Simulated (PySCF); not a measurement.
**Excited states of SMILES Cc1cccnc1, C₆H₇N**

Method: PySCF 2.14.0, TDA wB97X-D/def2-TZVPD excited states, vertical, gas phase. Geometry: PBE0-D3(BJ)/def2-SVP.

Input:
```
{"job": {"kind": "states", "xc": "wB97X-D", "basis": "def2-TZVPD", "tda": true, "soc": true, "nstates": 6, "ntriplets": 5, "nquad": 4}, "charge": 0, "multiplicity": 1}
C     -2.044901     0.163792     0.073391
C     -0.557626    -0.015899     0.018805
C      0.330428     1.031925     0.276624
C      1.701487     0.796613     0.238912
C      2.145571    -0.490687    -0.059645
N      1.319171    -1.501066    -0.314566
C      0.013135    -1.261704    -0.275637
H     -2.559156    -0.537525    -0.599558
H     -2.338073     1.185812    -0.206996
H     -2.427475    -0.019710     1.091251
H     -0.053548     2.030673     0.504191
H      2.417155     1.598107     0.434505
H      3.218428    -0.712151    -0.097650
H     -0.643172    -2.113410    -0.496827
```
Coordinates are in Å.

Command: `OMP_NUM_THREADS=1 python excited_run.py task.json out`

Show the output.

H and L stand for HOMO and LUMO.
```
coarse grid: 11920 points
cycle   1  E = -287.5811716824  dE =  1.326e+00  |g| = 3.289e-01  |ddm| = 5.455e+00
cycle   2  E = -287.5947497046  dE = -1.358e-02  |g| = 3.011e-01  |ddm| = 2.609e+00
cycle   3  E = -287.6121341567  dE = -1.738e-02  |g| = 5.973e-02  |ddm| = 6.872e-01
cycle   4  E = -287.6128547441  dE = -7.206e-04  |g| = 2.601e-02  |ddm| = 2.344e-01
cycle   5  E = -287.6130202430  dE = -1.655e-04  |g| = 6.436e-03  |ddm| = 8.684e-02
cycle   6  E = -287.6130323300  dE = -1.209e-05  |g| = 1.847e-03  |ddm| = 2.922e-02
cycle   7  E = -287.6130335096  dE = -1.180e-06  |g| = 6.952e-04  |ddm| = 1.069e-02
final grid: 115848 points
cycle   8  E = -287.5981115386  dE = -1.877e-04  |g| = 5.410e-03  |ddm| = 9.084e-01
cycle   9  E = -287.5981138462  dE = -2.308e-06  |g| = 4.706e-03  |ddm| = 9.451e-02
cycle  10  E = -287.5981181242  dE = -4.278e-06  |g| = 1.008e-03  |ddm| = 1.404e-02
cycle  11  E = -287.5981183191  dE = -1.949e-07  |g| = 4.352e-04  |ddm| = 6.423e-03
cycle  12  E = -287.5981183677  dE = -4.852e-08  |g| = 6.341e-05  |ddm| = 2.267e-03
cycle  13  E = -287.5981183691  dE = -1.466e-09  |g| = 3.724e-05  |ddm| = 3.703e-04
cycle  14  E = -287.5981183696  dE = -4.529e-10  |g| = 7.282e-06  |ddm| = 1.742e-04
converged SCF energy = -287.5981183696

Singlet excitations
state   eV       nm        f     d(h-e)  d(exc)  Lambda  PR(NTO)  |dmu|/D   mu/D   main configurations
  1   5.0562   245.2   0.00595   1.056   2.614   0.516   1.007    2.471    0.319   H-1->L 0.97
  2   5.4131   229.0   0.00018   1.116   2.712   0.391   1.009    2.628    0.322   H-1->L+1 0.98
  3   5.5429   223.7   0.05101   0.092   2.628   0.694   1.692    0.283    2.335   H->L 0.71, H-2->L+1 0.26
  4   6.4733   191.5   0.05576   0.127   2.727   0.838   1.899    0.440    2.883   H->L+1 0.65, H-2->L 0.31
  5   6.9875   177.4   0.00168   0.699   3.981   0.255   1.035                     H->L+2 0.85
  6   7.2403   171.2   0.01436   0.308   3.800   0.206   1.036                     H-1->L+2 0.60, H-1->L+4 0.25

Triplet excitations (Tamm-Dancoff)
state   eV     d(h-e)  d(exc)  Lambda  PR(NTO)   main configurations
  1   4.2738   0.068   2.430   0.838   1.646   H->L+1 0.70, H-2->L 0.22
  2   4.3581   0.999   2.503   0.512   1.014   H-1->L 0.94
  3   4.4730   0.129   2.585   0.708   1.031   H->L 0.95
  4   4.9970   0.108   2.532   0.830   1.599   H-2->L 0.74, H->L+1 0.24
  5   5.2827   1.098   2.695   0.391   1.009   H-1->L+1 0.98
S1 - T1 = 0.7824 eV

Spin-orbit couplings |<S|Hso|T>| (cm-1)
             T1       T2       T3       T4       T5
S0        1.424   26.758    0.259    0.408    2.647
S1        5.591    0.273    1.609    8.920    0.478
S2        1.580    0.341    1.341    0.811    0.116
S3        0.154    1.223    0.120    0.038    5.937
S4        0.372    6.364    0.223    0.067    1.190
S5        0.947    0.193    0.810    0.470    0.045
S6        0.176    3.171    0.032    0.032    0.418
T1 sublevels (cm-1): 0.000 0.000 0.046   radiative rates (1/s): 0.0013 0.00307 2.49
```

It took 75 s wall time on 1 thread of an Arm Neoverse V1, shared host, peak memory 1.1 GiB.
